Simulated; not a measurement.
Geometry (Å), basis def2-TZVPD:
```xyz
2

Ag     0.00000     0.00000    -0.65217
Cl     0.00000     0.00000     1.80306
```

Output of a run of the program:

```
WARN dft: RAYON_NUM_THREADS=1 ignored (pool sized by the plan → 1); use --threads N
Functional definition: CAM-B3LYP
integrals: 0.03 GiB planned
654 factors; their error is unknown
integrals: 0.06 GiB planned
150 factors; integrals over basis functions are off by at most 7.0e-5 eV
mean field: 0.36 GiB planned
mean field evaluation 1: about -16506.7785 eV, gradient 4.8e1 eV
mean field evaluation 2: about -16491.5836 eV, gradient 8.6e1 eV
mean field evaluation 4: about -16513.1043 eV, gradient 2.1e0 eV
mean field evaluation 8: about -16513.1384 eV, gradient 1.1e-1 eV
mean field evaluation 16: about -16513.1797 eV, gradient 4.9e-5 eV
mean field -16513.17973209 eV, -606.8481621191 hartree, gradient 2.9e-5 eV, S^2 0.753956; 1 other end points of the search recorded, 0 dependent functions left out
the calculation of the forces begins
reference -16513.17982225 eV, -606.8481654324 hartree; 18, 17 occupied and 68, 69 virtual orbitals, 654 factors
Total energy: -16513.17982225 eV, -606.8481654324 hartree
Atom 0 at    -0.000000    -0.000000    -0.652172 Å, force     0.000000    -0.000000    -0.034986 eV/Å
Atom 1 at     0.000000     0.000000     1.803062 Å, force    -0.000000     0.000000     0.034986 eV/Å
Dipole moment:    -0.000000     0.000000    -0.204628 e Å
```

Write an input that produces this run.

One answer among several that fit: 
Input:
```yaml
crystal:
  periodic: [false, false, false]
  atoms:
    - {symbol: Ag, position_ang: [-0.00000000, -0.00000000, -0.65217153]}
    - {symbol: Cl, position_ang: [0.00000000, 0.00000000, 1.80306248]}
basis:
  gaussian:
    orbitals: def2-TZVPD
hamiltonian:
  xc: {name: CAM-B3LYP}
total_charge: 1
magnetization: {spin_polarized: true, initial_magnetization: 1}
output: {forces: true}
```
